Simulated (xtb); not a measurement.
Someone meant to run GFN2-xTB with ALPB(water) (xtb) on F$_{4}$OW, charge +1, doublet, geometry from GFN2-xTB (such geometries of metal compounds can be far from the true shape) (the multiplicity is a formal guess).

The xtb input:
```
$ xtb mol.xyz --gfn 2 --chrg 1 --uhf 1 --alpb water --json

# file mol.xyz
7

W     0.01724362   -0.01447466    0.05404266
O     0.53338111   -0.44773141    1.67165198
F    -1.64758387    0.74536382    0.15902510
F     0.57339068    1.69697755   -0.29475267
F     0.57339068    1.69697755   -0.29475267
F     1.33963515   -0.48686513   -1.12415693
F    -0.88133939   -1.43847887   -0.67037916
```

Output, abridged:

```
   ID    Z sym.   atoms
    1   74 W      1
    2    8 O      2
    3    9 F      3-7

           -------------------------------------------------
          |                Calculation Setup                |
           -------------------------------------------------

########################################################################
[ERROR] Program stopped due to fatal error
-3- Some atoms in the start geometry are *very* close
-2- XTB REFUSES TO CONTINUE WITH THIS CALCULATION!
-1- Found *very* short distance of  0.000E+00 for F4-F5
########################################################################
```

**Question.** Why isn't this the intended calculation, and what should change?

**Answer.** The line of atom 4 was pasted twice. The program stops before any SCF cycle: `-1- Found *very* short distance of  0.000E+00 for F4-F5`. Mend: delete the second copy.
```diff
 # file mol.xyz
-7
+6
-F     0.57339068    1.69697755   -0.29475267
```
The mended run converges to -25.20560 Eh.
